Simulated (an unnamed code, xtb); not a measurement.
# CH10Ge2Si: 5 structures ranked

5 gas-phase structures of CH10Ge2Si, from a drawn sample of its isomers (lower ones may exist). Each was relaxed with GFN2-xTB; where two conformers were screened, the lower at r2SCAN-D4/def2-SVP is listed:

A. `[SiH3][CH2][GeH2][GeH3]`, a singlet
B. `[CH3][Ge@@H]([SiH3])[GeH3]`, a singlet
C. `[CH3][GeH2][GeH2][SiH3]`, a singlet
D. `C[SiH2][GeH2][GeH3]`, a singlet
E. `[SiH3][CH]([GeH3])[GeH3]`, a singlet

Task: Estimate their order in r2SCAN-D4/def2-SVP energy at these geometries, lowest first.

Result: Calculated order at r2SCAN-D4/def2-SVP: D (0.0), C (2.8), B (3.4), A (8.2), E (17.7) kcal/mol. Less than 1 kcal/mol parts C and B, so the order within that pair means little.

Energies above the lowest of each column, in kcal/mol; the last columns are at B3LYP-D3(BJ)/def2-SVP geometries (a dash: not run or not comparable):

```csv
structure,GFN2-xTB,HF/STO-3G,r2SCAN-D4/def2-SVP,B3LYP-D3(BJ)/def2-SVP,CCSD(T)/def2-SVP + ΔMP2/def2-TZVPP
D,1.2,0.0,0.0,0.0,0.0
C,0.0,2.9,2.8,2.7,1.8
B,0.3,3.7,3.4,3.0,2.1
A,7.4,9.8,8.2,8.1,6.5
E,20.1,23.8,17.7,17.6,–
```

CCSD(T)/def2-SVP + ΔMP2/def2-TZVPP puts D lowest of those it was run on; GFN2-xTB picks C. Flexible structures stand in one conformer each, not always the lowest. A keeps a small imaginary mode. Frequencies (GFN2-xTB) were run for A, B, C, D alone. ΔMP2 is the change of the MP2 energy from the smaller to the larger basis.

Over these structures GFN2-xTB departs from r2SCAN-D4/def2-SVP by 1.9 kcal/mol on average once a common shift is removed. The r2SCAN-D4/def2-SVP energy: about 2.2 s on a shared host. (unnamed code, xtb 6.7.1.)

Hardware used for the timed runs behind this: 4 threads of Arm Neoverse V2. The machines were shared, and the unnamed code was a development build.
